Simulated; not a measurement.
trans-Ni(CN)2(CNMe)2 (C6H6N4Ni). The state is a singlet with charge 0. Geometry PBE-D4/def2-SVP, basis def2-TZVP.

```
run  HOMO (eV)  LUMO (eV)
  A      -6.05      -2.86
  B      -6.27      -2.76
  C      -7.97      -1.94
  D      -7.75      -1.99
```

Task: The runs used PBE, PBE0, r2SCAN, r2SCAN0. Estimate which is which.

Result: A PBE (0 % exact exchange); B r2SCAN (0 % exact exchange); C r2SCAN0 (25 % exact exchange); D PBE0 (25 % exact exchange). Exact exchange lowers occupied and raises empty levels; among semilocal functionals meta-GGAs tend to open the gap a little, and such runs are hard to tell apart. The gap grows from 3.19 eV (PBE) to 6.03 eV (r2SCAN0). The restricted singlet is unstable towards broken spin symmetry in Hartree–Fock (as tested in another run); at PBE-D4/def2-TZVP, r2SCAN-D4/def2-TZVP, r2SCAN0-D4/def2-TZVP, PBE0-D4/def2-TZVP this wasn't settled.

Timing: 4 timed runs behind this (inputs of 17 atoms) needed 3.3 to 30 s of wall time each, on one NVIDIA H100 GPU, with 2 threads of AMD EPYC 7R13. The hosts and some GPUs were shared, and the program was a development build.
